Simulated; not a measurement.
# Redistribution: C3H7Cl + C2H3FI2 → C2H4ClF + C3H6I2

Species: C3H7Cl (1-chloropropane) `CCCCl`, singlet; C2H3FI2 `FC(I)CI`, singlet; C2H4ClF (1-chloro-2-fluoroethane) `FCCCl`, singlet; C3H6I2 (1,2-diiodopropane) `CC(I)CI`, singlet. The partners trade CH3 for F; both sit on C, so the bond types are kept.

Shapes, held fixed at every level: PBE0-D4/def2-TZVP. Flexible molecules stand in one conformer, not always the lowest. Programs: an electronic-structure code. The zero-point and thermal change to 298 K, harmonic and unscaled (PBE0-D4/def2-TZVP), is +0.9 kJ/mol.

```json
{"level": "B3LYP-D4/def2-TZVPP", "kind": "global hybrid", "ΔH(298 K) (kJ/mol)": "-5.2", "less CCSD(T)/def2-TZVPP": "+5.3"}
{"level": "BHLYP-D4/def2-TZVPP", "kind": "global hybrid", "ΔH(298 K) (kJ/mol)": "-9.0", "less CCSD(T)/def2-TZVPP": "+1.5"}
{"level": "wB97M-V/def2-TZVPP", "kind": "range-separated hybrid", "ΔH(298 K) (kJ/mol)": "-5.6", "less CCSD(T)/def2-TZVPP": "+4.9"}
{"level": "MP2/def2-SVP", "kind": "perturbation theory", "ΔH(298 K) (kJ/mol)": "-9.8", "less CCSD(T)/def2-TZVPP": "+0.7"}
{"level": "CCSD(T)/def2-SVP", "kind": "coupled cluster or CI", "ΔH(298 K) (kJ/mol)": "-7.6", "less CCSD(T)/def2-TZVPP": "+2.9"}
{"level": "CCSD/def2-SVP", "kind": "coupled cluster or CI", "ΔH(298 K) (kJ/mol)": "-7.9", "less CCSD(T)/def2-TZVPP": "+2.6"}
{"level": "CCSD/def2-TZVPP", "kind": "coupled cluster or CI", "ΔH(298 K) (kJ/mol)": "-10.4", "less CCSD(T)/def2-TZVPP": "+0.1"}
{"level": "CCSD(T)/def2-TZVPP", "kind": "coupled cluster or CI", "ΔH(298 K) (kJ/mol)": "-10.5", "less CCSD(T)/def2-TZVPP": "0.0"}
```

The highest level, CCSD(T)/def2-TZVPP, gives ΔH(298 K) = -10.5 kJ/mol; the levels span -10.5 to -5.2. The column of differences is taken from that level and isn't an error. No measured value is set beside it here. For atoms past krypton def2 sets carry core potentials with scalar relativity. Correlated rows may include outer-core shells of I, which these sets cover unevenly.

Run times: 24 timed runs behind this (inputs of 8 to 11 atoms) needed 0.8 s to 7.6 min of wall time each (median 8.5 s), on 2 to 4 threads of various AMD EPYC, Arm Neoverse and Intel Xeon processors (where recorded), plus one NVIDIA H100 GPU for 6 of the runs. For example: CCSD(T)/def2-SVP single point (4 runs), 0.8 to 14 s each on 2 to 4 threads, plus one NVIDIA H100 GPU for one of the runs; CCSD(T)/def2-TZVPP single point (4 runs), 8 s to 7.6 min each on 2 to 4 threads, plus one NVIDIA H100 GPU for one of the runs. This isn't a like-for-like benchmark. Some hosts and some GPUs were shared, and the program was a development build.
